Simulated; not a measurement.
Relaxation of W(O)2(OH) (ligands placed rigidly round W1: trigonal pyramidal). Method: PBE0/def2-TZVP with def2 ECPs, unrestricted as run.

Input:
```yaml
crystal:
  periodic: [false, false, false]
  atoms:
    - { symbol: W, position_ang: [0.2409, 0.4224, 0.8475] }
    - { symbol: O, position_ang: [1.6783, 0.4224, -0.0507] }
    - { symbol: O, position_ang: [-0.478, 1.6676, -0.051] }
    - { symbol: O, position_ang: [-0.5231, -0.9008, -0.1073] }
    - { symbol: H, position_ang: [-0.9182, -1.6116, -0.6384] }
basis:
  gaussian: { orbitals: def2-TZVP }
hamiltonian:
  xc: pbe0
magnetization:
  spin_polarized: true
  initial_magnetization: 1
relax:
  f_tol: 0.004
  max_steps: 150
  escape_saddle: false
```

Output:

```
[...]
the calculation of the forces begins
reference -7981.48612338 eV, -293.3142049885 hartree; 20, 19 occupied and 119, 120 virtual orbitals, 897 factors
relax step   2: F+E_penalty+E_count = -7981.48609208 eV  Δ(F+E_penalty+E_count) = -1.278e0 eV  max|allowed force component| = 2.951e0 eV/Å  Δτ_max = 0.1949 Å  (50 SCF iters, accepted)
these checks for a lower state are left out or cut short: starts, cluster_reference, orbital_swaps, neighbouring_geometries, increment
integrals: 0.05 GiB planned
897 factors; their error is unknown
mean field: 0.64 GiB planned
mean field evaluation 32: about -7981.2316 eV, gradient 4.6e0 eV
mean field -7981.83380286 eV, -293.3269819738 hartree, gradient 1.4e-5 eV, S^2 0.757811; 0 other end points of the search recorded, 0 dependent functions left out
the calculation of the forces begins
reference -7981.83383349 eV, -293.3269830994 hartree; 20, 19 occupied and 119, 120 virtual orbitals, 897 factors
relax step   3: F+E_penalty+E_count = -7981.83380286 eV  Δ(F+E_penalty+E_count) = -3.477e-1 eV  max|allowed force component| = 1.511e0 eV/Å  Δτ_max = 0.1801 Å  (51 SCF iters, accepted)
these checks for a lower state are left out or cut short: starts, cluster_reference, orbital_swaps, neighbouring_geometries, increment
integrals: 0.05 GiB planned
897 factors; their error is unknown
mean field: 0.64 GiB planned
mean field -7981.70394864 eV, -293.3222099194 hartree, gradient 1.4e-5 eV, S^2 0.756642; 0 other end points of the search recorded, 0 dependent functions left out
the calculation of the forces begins
reference -7981.70397993 eV, -293.3222110690 hartree; 20, 19 occupied and 119, 120 virtual orbitals, 897 factors
relax step   4: F+E_penalty+E_count = -7981.70394864 eV  Δ(F+E_penalty+E_count) = +1.299e-1 eV  max|allowed force component| = 4.835e0 eV/Å  Δτ_max = 0.1050 Å  (51 SCF iters, rejected (line search))
these checks for a lower state are left out or cut short: starts, cluster_reference, orbital_swaps, neighbouring_geometries, increment
integrals: 0.05 GiB planned
897 factors; their error is unknown
mean field: 0.64 GiB planned
mean field -7981.90920861 eV, -293.3297530841 hartree, gradient 2.6e-5 eV, S^2 0.757746; 0 other end points of the search recorded, 0 dependent functions left out
the calculation of the forces begins
reference -7981.90923946 eV, -293.3297542177 hartree; 20, 19 occupied and 119, 120 virtual orbitals, 897 factors
relax step   5: F+E_penalty+E_count = -7981.90920861 eV  Δ(F+E_penalty+E_count) = -7.541e-2 eV  max|allowed force component| = 3.806e-1 eV/Å  Δτ_max = 0.0503 Å  (46 SCF iters, accepted)
these checks for a lower state are left out or cut short: starts, cluster_reference, orbital_swaps, neighbouring_geometries, increment
integrals: 0.05 GiB planned
897 factors; their error is unknown
mean field: 0.63 GiB planned
mean field evaluation 64: about -7981.9316 eV, gradient 2.6e-5 eV
mean field -7981.93157509 eV, -293.3305750370 hartree, gradient 2.6e-5 eV, S^2 0.758991; 0 other end points of the search recorded, 0 dependent functions left out
the calculation of the forces begins
reference -7981.93160606 eV, -293.3305761750 hartree; 20, 19 occupied and 119, 120 virtual orbitals, 897 factors
relax step   6: F+E_penalty+E_count = -7981.93157509 eV  Δ(F+E_penalty+E_count) = -2.237e-2 eV  max|allowed force component| = 2.433e-1 eV/Å  Δτ_max = 0.0686 Å  (45 SCF iters, accepted)
these checks for a lower state are left out or cut short: starts, cluster_reference, orbital_swaps, neighbouring_geometries, increment
integrals: 0.05 GiB planned
897 factors; their error is unknown
mean field: 0.64 GiB planned
mean field -7981.93760683 eV, -293.3307966993 hartree, gradient 1.7e-5 eV, S^2 0.758486; 0 other end points of the search recorded, 0 dependent functions left out
the calculation of the forces begins
reference -7981.93763777 eV, -293.3307978364 hartree; 20, 19 occupied and 119, 120 virtual orbitals, 897 factors
relax step   7: F+E_penalty+E_count = -7981.93760683 eV  Δ(F+E_penalty+E_count) = -6.032e-3 eV  max|allowed force component| = 2.620e-1 eV/Å  Δτ_max = 0.0292 Å  (45 SCF iters, accepted)
these checks for a lower state are left out or cut short: starts, cluster_reference, orbital_swaps, neighbouring_geometries, increment
integrals: 0.05 GiB planned
897 factors; their error is unknown
mean field: 0.64 GiB planned
mean field -7981.94422213 eV, -293.3310398071 hartree, gradient 2.0e-5 eV, S^2 0.758150; 0 other end points of the search recorded, 0 dependent functions left out
the calculation of the forces begins
reference -7981.94425295 eV, -293.3310409398 hartree; 20, 19 occupied and 119, 120 virtual orbitals, 897 factors
relax step   8: F+E_penalty+E_count = -7981.94422213 eV  Δ(F+E_penalty+E_count) = -6.615e-3 eV  max|allowed force component| = 4.556e-2 eV/Å  Δτ_max = 0.0422 Å  (44 SCF iters, accepted)
these checks for a lower state are left out or cut short: starts, cluster_reference, orbital_swaps, neighbouring_geometries, increment
integrals: 0.05 GiB planned
897 factors; their error is unknown
mean field: 0.64 GiB planned
mean field -7981.94438489 eV, -293.3310457886 hartree, gradient 2.7e-5 eV, S^2 0.757968; 0 other end points of the search recorded, 0 dependent functions left out
the calculation of the forces begins
reference -7981.94441573 eV, -293.3310469218 hartree; 20, 19 occupied and 119, 120 virtual orbitals, 897 factors
relax step   9: F+E_penalty+E_count = -7981.94438489 eV  Δ(F+E_penalty+E_count) = -1.628e-4 eV  max|allowed force component| = 1.139e-1 eV/Å  Δτ_max = 0.0073 Å  (42 SCF iters, accepted)
these checks for a lower state are left out or cut short: starts, cluster_reference, orbital_swaps, neighbouring_geometries, increment
integrals: 0.05 GiB planned
897 factors; their error is unknown
mean field: 0.64 GiB planned
mean field -7981.94482704 eV, -293.3310620373 hartree, gradient 4.6e-5 eV, S^2 0.757733; 0 other end points of the search recorded, 0 dependent functions left out
the calculation of the forces begins
reference -7981.94485782 eV, -293.3310631685 hartree; 20, 19 occupied and 119, 120 virtual orbitals, 897 factors
relax step  10: F+E_penalty+E_count = -7981.94482704 eV  Δ(F+E_penalty+E_count) = -4.422e-4 eV  max|allowed force component| = 2.413e-1 eV/Å  Δτ_max = 0.0405 Å  (40 SCF iters, accepted)
these checks for a lower state are left out or cut short: starts, cluster_reference, orbital_swaps, neighbouring_geometries, increment
integrals: 0.05 GiB planned
897 factors; their error is unknown
mean field: 0.64 GiB planned
mean field evaluation 96: about -7981.9182 eV, gradient 5.6e-3 eV
mean field -7981.94614488 eV, -293.3311104669 hartree, gradient 1.9e-5 eV, S^2 0.757810; 0 other end points of the search recorded, 0 dependent functions left out
the calculation of the forces begins
reference -7981.94617563 eV, -293.3311115969 hartree; 20, 19 occupied and 119, 120 virtual orbitals, 897 factors
relax step  11: F+E_penalty+E_count = -7981.94614488 eV  Δ(F+E_penalty+E_count) = -1.318e-3 eV  max|allowed force component| = 3.183e-2 eV/Å  Δτ_max = 0.0099 Å  (42 SCF iters, accepted)
these checks for a lower state are left out or cut short: starts, cluster_reference, orbital_swaps, neighbouring_geometries, increment
integrals: 0.05 GiB planned
897 factors; their error is unknown
mean field: 0.64 GiB planned
mean field -7981.94618998 eV, -293.3311121244 hartree, gradient 1.8e-5 eV, S^2 0.757826; 0 other end points of the search recorded, 0 dependent functions left out
the calculation of the forces begins
reference -7981.94622074 eV, -293.3311132546 hartree; 20, 19 occupied and 119, 120 virtual orbitals, 897 factors
relax step  12: F+E_penalty+E_count = -7981.94618998 eV  Δ(F+E_penalty+E_count) = -4.511e-5 eV  max|allowed force component| = 3.272e-3 eV/Å  Δτ_max = 0.0037 Å  (41 SCF iters, accepted)
integrals: 0.05 GiB planned
897 factors; their error is unknown
mean field: 0.64 GiB planned
mean field evaluation 128: about -7981.9462 eV, gradient 5.4e-4 eV
mean field -7981.94618998 eV, -293.3311121244 hartree, gradient 3.8e-5 eV, S^2 0.757826; 1 other end points of the search recorded, 0 dependent functions left out
the calculation of the forces begins
reference -7981.94622074 eV, -293.3311132546 hartree; 20, 19 occupied and 119, 120 virtual orbitals, 897 factors
Total energy: -7981.94622074 eV, -293.3311132546 hartree
Atom 0 at     0.245362     0.428203     0.439992 Å, force    -0.000584    -0.002254     0.000863 eV/Å
Atom 1 at     1.914688     0.525999     0.109285 Å, force    -0.001258     0.001045    -0.000380 eV/Å
Atom 2 at    -0.509352     1.920016     0.107551 Å, force     0.001318    -0.000566    -0.000212 eV/Å
Atom 3 at    -0.661585    -1.148634     0.015458 Å, force    -0.000883     0.000693    -0.003272 eV/Å
Atom 4 at    -0.989213    -1.725584    -0.672187 Å, force     0.001406     0.001082     0.003001 eV/Å
Dipole moment:    -0.405500    -0.707687     0.052315 e Å
```

Vibrations at the relaxed geometry, end of the output:

```
the calculation of the forces begins
reference -7981.94606470 eV, -293.3311075204 hartree; 20, 19 occupied and 119, 120 virtual orbitals, 897 factors
WARN: phonons: modes at or below zero, which the zero-point energy, F, S and C_V leave out: 1, the lowest at -251.53 cm⁻¹ …
Total energy: -7981.94615994 eV, -293.3311110202 hartree
Atom 0 at     0.245362     0.428203     0.439992 Å, force    -0.000835    -0.002654     0.001798 eV/Å
Atom 1 at     1.914688     0.525999     0.109285 Å, force    -0.000946     0.001010    -0.000727 eV/Å
Atom 2 at    -0.509352     1.920016     0.107551 Å, force     0.001145    -0.000277    -0.000550 eV/Å
Atom 3 at    -0.661585    -1.148634     0.015458 Å, force    -0.000784     0.000825    -0.003487 eV/Å
Atom 4 at    -0.989213    -1.725584    -0.672187 Å, force     0.001420     0.001096     0.002966 eV/Å
Dipole moment:    -0.405500    -0.707688     0.052315 e Å
Vibrations: -251.53 134.64 218.89 333.77 485.46 760.57 1002.21 1051.32 3960.24 cm⁻¹, zero-point energy 0.492658 eV
```

Outcome: the intended bonds are there, in a shape that is pyramidal, angles summing to 348°; first-order saddle, 252i cm⁻¹. Spin–orbit coupling is left out, which matters for heavy atoms. The multiplicity was held at 2; other spin states were not compared, and one may lie lower. The symmetry of the start probably held the run here. Following the imaginary mode down leads 0.65 kcal/mol lower, to a minimum (same bonds, pyramidal, angles summing to 350°; C1). <S²> = 0.76. Bonds are judged by distance (1.2 times the sum of covalent radii, 1.32 for bridging hydrogen, 1.5 where pieces are held stiffly; atoms across a flat four-ring of two O, N, S or halogen bridges, and doubly bridged s-block atoms, are not joined).
